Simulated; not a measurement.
Input (BLYP/def2-TZVPD):

Input:
```yaml
crystal:
  periodic: [false, false, false]
  atoms:
    - {symbol: Ba, position_ang: [-0.01060137, 0.50276458, 0.12137069]}
    - {symbol: Cl, position_ang: [1.80171731, -0.38564381, -1.87680956]}
    - {symbol: Cl, position_ang: [-1.76679514, -1.27052188, 1.47700023]}
basis:
  gaussian:
    orbitals: def2-TZVPD
hamiltonian:
  xc: {name: BLYP}
total_charge: -1
magnetization: {spin_polarized: true, initial_magnetization: 1}
output: {forces: true}
```

End of the output:

```
mean field: 0.47 GiB planned
mean field evaluation 1: about -25744.6689 eV, gradient 7.6e0 eV
mean field evaluation 2: about -25744.3319 eV, gradient 1.1e1 eV
mean field evaluation 4: about -25744.9346 eV, gradient 3.6e-1 eV
mean field evaluation 8: about -25744.9266 eV, gradient 9.6e-3 eV
mean field evaluation 16: about -25743.9277 eV, gradient 1.8e0 eV
mean field evaluation 32: about -25744.1226 eV, gradient 3.6e-1 eV
mean field -25744.92656111 eV, -946.1086005827 hartree, gradient 2.7e-5 eV, S^2 0.750091; 4 other end points of the search recorded, 0 dependent functions left out
the calculation of the forces begins
reference -25744.92684389 eV, -946.1086109746 hartree; 23, 22 occupied and 109, 110 virtual orbitals, 847 factors
Total energy: -25744.92684389 eV, -946.1086109746 hartree
Atom 0 at    -0.010601     0.502765     0.121371 Å, force    -0.002309     0.109489     0.026431 eV/Å
Atom 1 at     1.801717    -0.385644    -1.876810 Å, force     0.079281    -0.035371    -0.086642 eV/Å
Atom 2 at    -1.766795    -1.270522     1.477000 Å, force    -0.076973    -0.074117     0.060211 eV/Å
Dipole moment:    -0.002554     0.121143     0.029245 e Å
```
